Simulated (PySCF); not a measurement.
The PySCF input:
```python
from pyscf import gto, scf, mp

mol = gto.M(
    atom='''
N     0.914066   -0.957253    0.861916
C    -0.034507   -0.356821    0.267873
N    -1.312905   -0.740355    0.396728
S     0.293853    1.030757   -0.746178
H     1.849789   -0.599573    0.739589
H    -1.520321   -1.567693    0.928688
H    -2.032198   -0.300667   -0.147177
''',
    basis='3-21g',
    charge=0,
    spin=1,
    verbose=3,
)

mf = scf.UHF(mol)
mf.kernel()

pt = mp.MP2(mf, frozen=7)
pt.kernel()
print('E(MP2) = %.10f' % pt.e_tot)
mf.analyze()
```

What is the computed number of basis functions (MP2/3-21G in PySCF)?

46

What is the computed SCF-reference HOMO energy (MP2/3-21G)?

-9.45 eV

The HOMO energy is the higher of the two spin channels' (here beta). It belongs to the UHF state on which the SCF converged, which is spin-contaminated (<S²> = 0.94, against 0.75 for a pure doublet) and isn't shown to be the lowest.
